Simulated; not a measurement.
Values are calculated unless marked as measured or tabulated.
All-electron atom: Sn I in [Kr] 4d9 5s2 5p2 6s1 (not the ground configuration). Code: a radial shooting solver on a logarithmic mesh with Libxc functionals. Model: scalar-relativistic Kohn-Sham, PBE, spin-polarised, spherical densities, finite nucleus; open shells are filled with parallel spins first (spin-orbit coupling, left out, can overturn this in heavy ions); Fermi nuclear charge, rms radius 4.6519 fm.

Unscreened Slater integrals over Kohn-Sham orbitals (cm^-1). They are taken over the spin-up orbitals.

\begin{tabular}{lr}
integral & value \\ \hline
F0(6s,6s) & 30004 \\
F0(6s,5p) & 37352 \\
G1(6s,5p) & 3330.8 \\
F0(6s,5s) & 38131 \\
G0(6s,5s) & 1544.0 \\
F0(6s,4d) & 39790 \\
G2(6s,4d) & 1077.3 \\
F0(5p,5p) & 72052 \\
F2(5p,5p) & 38464 \\
F0(5p,5s) & 79088 \\
G1(5p,5s) & 51224 \\
F0(5p,4d) & 91025 \\
F2(5p,4d) & 24030 \\
G1(5p,4d) & 8106.2 \\
G3(5p,4d) & 7170.9 \\
F0(5s,5s) & 89237 \\
F0(5s,4d) & 109350 \\
G2(5s,4d) & 14654 \\
F0(4d,4d) & 186040 \\
F2(4d,4d) & 93571 \\
F4(4d,4d) & 61704 \\
\end{tabular}

Derived for the open shells (J is the average intra-shell exchange parameter used in DFT+U). 4d: Racah B = F2/49 - 5 F4/441 = 1210 cm^-1, C = 35 F4/441 = 4897 cm^-1, C/B = 4.05, F4/F2 = 0.659, J = (F2 + F4)/14 = 11090 cm^-1. 5p: J = F2/5 = 7693 cm^-1.

Cost: the calculation behind this took 0.22 s of wall time on one thread (processor not recorded).
